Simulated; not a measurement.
The structure below was handed to an optimiser as a first guess. SnH3(CH3), start shape: trigonal monopyramidal, C at the apex.

```xyz
8

Sn     0.0000     0.0000    -1.2216
C      0.0000     0.0000     0.9487
H     -1.0275     0.0000     1.3125
H      0.5137    -0.8898     1.3125
H      0.5137     0.8898     1.3125
H      1.7160     0.0000    -1.2216
H     -0.8580     1.4861    -1.2216
H     -0.8580    -1.4861    -1.2216
```
Charge 0, spin multiplicity 1.

Calculation: PBE/def2-TZVP with def2 ECPs, restricted.

After 6 energy evaluations the energy has fallen by 18.1 kcal/mol and the intended bonds are there, in a shape that is tetrahedral. The end point (C3v): minimum.

Final distances Sn1–C2 2.160 Å, Sn1–H6 1.723 Å, Sn1–H7 1.723 Å, Sn1–H8 1.723 Å; angles at Sn1 109, 109, 109, 110, 110, 110°.

Bonds are judged by distance (1.2 times the sum of covalent radii, 1.32 for bridging hydrogen, 1.5 where pieces are held stiffly; atoms across a flat four-ring of two O, N, S or halogen bridges, and doubly bridged s-block atoms, are not joined).
